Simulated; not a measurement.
All-electron atom: Fm87+ in [Ne] 3s2 3p1. Method: non-relativistic Kohn-Sham, LDA (Slater exchange, Perdew-Wang correlation), spin-unpolarised, spherical densities, point nucleus; relativity is left out, which matters for an element this heavy; computed with a radial shooting solver on a logarithmic mesh with Libxc functionals.

Radial electron density D(r) = 4 pi r^2 rho(r):

| r (bohr) | D(r) (e/bohr) |
|---|---|
| 0.001475 | 14.71 |
| 0.00165 | 17.77 |
| 0.001831 | 21.10 |
| 0.002048 | 25.28 |
| 0.00229 | 30.13 |
| 0.002541 | 35.28 |
| 0.002842 | 41.56 |
| 0.003154 | 48.09 |
| 0.003528 | 55.83 |
| 0.003914 | 63.65 |
| 0.004378 | 72.60 |
| 0.004858 | 81.26 |
| 0.005434 | 90.69 |
| 0.006029 | 99.26 |
| 0.006744 | 107.9 |
| 0.007483 | 115.0 |
| 0.00837 | 121.1 |
| 0.009362 | 125.3 |
| 0.01039 | 127.2 |
| 0.01162 | 127.0 |
| 0.01289 | 124.8 |
| 0.01442 | 120.9 |
| 0.016 | 116.5 |
| 0.0179 | 112.1 |
| 0.01986 | 109.4 |
| 0.02221 | 109.3 |
| 0.02465 | 112.5 |
| 0.02757 | 119.6 |
| 0.03083 | 129.6 |
| 0.03421 | 139.8 |
| 0.03827 | 149.1 |
| 0.04246 | 153.6 |
| 0.0475 | 151.5 |
| 0.0527 | 141.9 |
| 0.05895 | 124.1 |
| 0.06541 | 102.9 |
| 0.07316 | 79.05 |
| 0.08118 | 59.72 |
| 0.0908 | 44.82 |
| 0.1007 | 37.10 |
| 0.1127 | 33.71 |
| 0.126 | 32.27 |
| 0.1399 | 30.04 |
| 0.1564 | 25.33 |
| 0.1736 | 19.22 |
| 0.1942 | 12.33 |
| 0.2154 | 7.030 |
| 0.241 | 3.219 |
| 0.2674 | 1.305 |
| 0.2991 | 0.4004 |
| 0.3318 | 0.1080 |
| 0.3712 | 0.02046 |
| 0.4118 | 0.003369 |
| 0.4606 | 0.0003547 |

D(r) has 2 maxima, at r = 0.0109, 0.0435 bohr, and minima at 0.0212 bohr, inside which lie 2.06 electrons.

Run time: the calculation behind this took 0.05 s on one thread (processor not recorded).
